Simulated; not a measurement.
Ni tetrapyrazinoporphyrazine (C24H8N16Ni), relaxed as a triplet with UKS r2SCAN-D4/def2-SVP, starting from the r2SCAN-D4/def2-SVP geometry of the neutral singlet. Force threshold 0.03 eV/Å.

Single mean-field runs in def2-SVP are fitted with def2-universal-jkfit. At r2SCAN-D4/def2-SVP a singlet of charge 0 lies 1.38 eV below the triplet, each at its own geometry.

Start:

```xyz
49

C     3.323   -5.350   -1.068
C     4.444   -4.495   -0.926
N     4.341   -3.189   -0.678
C     3.077   -2.775   -0.578
C     1.970   -3.621   -0.718
N     2.063   -4.928   -0.966
C     0.787   -2.788   -0.540
N    -0.426   -3.278   -0.610
C    -1.476   -2.512   -0.447
N    -1.510   -1.152   -0.193
C    -2.840   -0.782   -0.102
N    -3.334    0.409    0.127
C    -2.550    1.444    0.308
N    -1.168    1.481    0.295
C    -0.787    2.789    0.535
N     0.426    3.278    0.611
C     1.476    2.511    0.451
N     1.510    1.153    0.192
C     2.840    0.782    0.101
N     3.334   -0.408   -0.134
C     2.550   -1.442   -0.317
N     1.168   -1.480   -0.300
C     3.691    1.946    0.310
N     5.021    2.042    0.309
C     5.455    3.281    0.540
C     4.588    4.380    0.763
N     3.259    4.275    0.762
C     2.834    3.032    0.530
C    -1.970    3.623    0.709
N    -2.063    4.929    0.957
C    -3.324    5.352    1.055
C    -4.445    4.497    0.911
N    -4.341    3.191    0.663
C    -3.077    2.777    0.566
C    -3.691   -1.947   -0.304
N    -5.021   -2.043   -0.299
C    -5.455   -3.284   -0.522
C    -4.588   -4.383   -0.742
N    -3.259   -4.278   -0.745
C    -2.834   -3.034   -0.521
H     3.478   -6.417   -1.272
H     5.456   -4.907   -1.021
H     6.541    3.436    0.553
H     5.010    5.375    0.947
H    -3.478    6.419    1.259
H    -5.457    4.909    1.004
H    -6.541   -3.439   -0.532
H    -5.011   -5.380   -0.920
Ni    0.000    0.000   -0.002
```

Question: Estimate the energy that the relaxation releases and the steps that it takes.

Answer: 1.3 kcal/mol, in 5 steps; 79 s on 4 threads of AMD EPYC 7R13 on a shared host and a share (37 GiB) of an NVIDIA H100 80GB HBM3. No frequencies were taken in this run, so the end may be a saddle point.

Question: Does the start keep its bonding and symmetry?

Answer: By distances, no bond broke or formed. The bond that changes most is N10–C11, from 1.38 to 1.41 Å (atoms count from 1). Point group D4h at the start, D4h at the end, both within 0.05 Å; within 0.015 Å the end is D2.

Question: Predict the relaxed structure.

Answer: 
```xyz
49

C     3.3193   -5.3570   -1.0699
C     4.4420   -4.5093   -0.9296
N     4.3476   -3.2002   -0.6804
C     3.0870   -2.7792   -0.5784
C     1.9760   -3.6199   -0.7176
N     2.0583   -4.9219   -0.9652
C     0.7852   -2.7783   -0.5371
N    -0.4272   -3.2891   -0.6114
C    -1.4711   -2.5022   -0.4455
N    -1.5046   -1.1571   -0.1937
C    -2.8554   -0.7817   -0.1011
N    -3.3446    0.4104    0.1290
C    -2.5660    1.4469    0.3107
N    -1.1615    1.4842    0.2972
C    -0.7852    2.7787    0.5349
N     0.4273    3.2886    0.6140
C     1.4712    2.5014    0.4499
N     1.5046    1.1571    0.1939
C     2.8554    0.7815    0.1017
N     3.3446   -0.4097   -0.1329
C     2.5659   -1.4457   -0.3167
N     1.1615   -1.4838   -0.2992
C     3.7013    1.9472    0.3109
N     5.0302    2.0509    0.3106
C     5.4565    3.2957    0.5415
C     4.5859    4.3874    0.7627
N     3.2529    4.2702    0.7603
C     2.8401    3.0292    0.5301
C    -1.9761    3.6213    0.7099
N    -2.0584    4.9237    0.9556
C    -3.3196    5.3598    1.0554
C    -4.4422    4.5125    0.9125
N    -4.3478    3.2030    0.6655
C    -3.0871    2.7811    0.5682
C    -3.7012   -1.9485   -0.3043
N    -5.0301   -2.0527   -0.3011
C    -5.4563   -3.2987   -0.5259
C    -4.5855   -4.3909   -0.7441
N    -3.2526   -4.2731   -0.7449
C    -2.8399   -3.0310   -0.5205
H     3.4638   -6.4245   -1.2742
H     5.4521   -4.9256   -1.0262
H     6.5416    3.4552    0.5556
H     4.9989    5.3862    0.9469
H    -3.4640    6.4276    1.2581
H    -5.4524    4.9295    1.0056
H    -6.5413   -3.4587   -0.5374
H    -4.9985   -5.3906   -0.9232
Ni    0.0000    0.0001   -0.0005
```
Bond lengths: 32 × C–N 1.31 to 1.41 Å; 16 × C–C 1.40 to 1.47 Å; 4 × N–Ni 1.91 Å; 8 × C–H 1.10 Å.
